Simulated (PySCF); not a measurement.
## What settings do to a single point of Nd(CH3)3

The sound run of Nd(CH3)3 (singlet in the valence; each metal's 4f electrons, 3 of them, lie in its core potential, out of spins and levels) uses PySCF 2.14.0, RKS r2SCAN, Nd lcecp-1-SVP with ECP49, C def2-SVP, H def2-SVP; non-relativistic Hamiltonian with scalar-relativistic core potentials where named; density fitting; no spin-orbit coupling, grid (50, 194), threshold 1e-8 Eh and 55 cycles, at the relaxed geometry:

```xyz
13

Nd    0.0000    0.0000    0.9546
C     2.2151    0.0033   -0.0252
H     2.2857    0.7740   -0.8181
H     3.0334    0.2182    0.6925
H     2.4567   -0.9671   -0.5016
C    -1.1105    1.9167   -0.0252
H    -1.8132    1.5924   -0.8181
H    -1.7057    2.5179    0.6925
H    -0.3908    2.6111   -0.5016
C    -1.1047   -1.9200   -0.0252
H    -0.4725   -2.3665   -0.8181
H    -1.3277   -2.7361    0.6925
H    -2.0659   -1.6441   -0.5016
```

There Nd1 has a Mulliken charge of 1.04 e and the dipole about the centre of mass is 4.64 D. Each run below changes one thing and starts from free metal ions and neutral atoms unless it says otherwise; with 55 cycles, smearing, a level shift and second-order steps follow where DIIS fails, and their cycles count. Energy shifts count from the sound run. On f atoms grids over 110 angular points are at least (60, 302).

| change | outcome | cycles | energy shift (eV) | largest force component (eV/Å) | charge on Nd1 (e) | dipole about the centre of mass (D) |
| --- | --- | --- | --- | --- | --- | --- |
| all coordinates × 1.12 | converged | 9 | 2.93 | 2.65 | 1.11 | 5.71 |
| threshold 1e-06 | converged | 7 | 0.0000 | 0.01 | 1.04 | 4.64 |
| start from a density of up to 30 smeared cycles (not counted) | converged | 7 | 0.0000 | 0.01 | 1.04 | 4.64 |
| cycle limit 8 | converged | 8 | 0.0000 | 0.01 | 1.04 | 4.64 |

(1) How does the run with this change end: spin (2S) set to 12, limit 76 cycles?

Unsound on purpose, so not properties of the compound: spin (2S) set to 12, limit 76 cycles.

Forces carry noise of the integration grid, about 0.01 to 0.03 eV/Å.

No frequency check is given that shows the relaxed geometry to be a minimum. An lcecp potential fixes the number of 4f electrons, so in runs with it no electron can move into or out of that shell.

## Answers

(1) outcome converged, cycles 25, energy shift (eV) 41.82, largest force component (eV/Å) 6.26, charge on Nd1 (e) -1.79, dipole about the centre of mass (D) 3.99.

Time and hardware: 7 timed runs behind this (inputs of 13 atoms) took 9.4 s to 3 min of wall time each (median 10 s), on 2 threads of AMD EPYC 7R13 (Zen 3). The hosts were shared with other jobs, which can slow a run.
